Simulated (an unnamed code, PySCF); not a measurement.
Caution: the highest occupied level lies above zero, so the state may not be bound. This triplet lies 0.06 eV above the relaxed singlet at the level B3LYP/aug-cc-pVTZ // B3LYP-D3(BJ)/def2-TZVPD (unnamed code); other levels give the other order.

B3LYP has the VWN-RPA correlation part, as in Gaussian. 

Cartesian coordinates (Å):
```xyz
5

C     -1.3655    -0.0418     0.4111
C     -0.1348    -0.1446     0.1738
B      1.2920    -0.3061     0.0695
Cl     2.5529     0.7553    -0.6974
H     -2.3446    -0.2628     0.0259
```
Charge -1, spin multiplicity 3.

Q: Estimate the total energy and highest occupied spin orbital that B3LYP-D3(BJ)/def2-TZVPD in PySCF returns for this input.

A: 
```yaml
total_energy: -561.8746 Ha
highest_occupied_spin_orbital: 0.77 eV
```
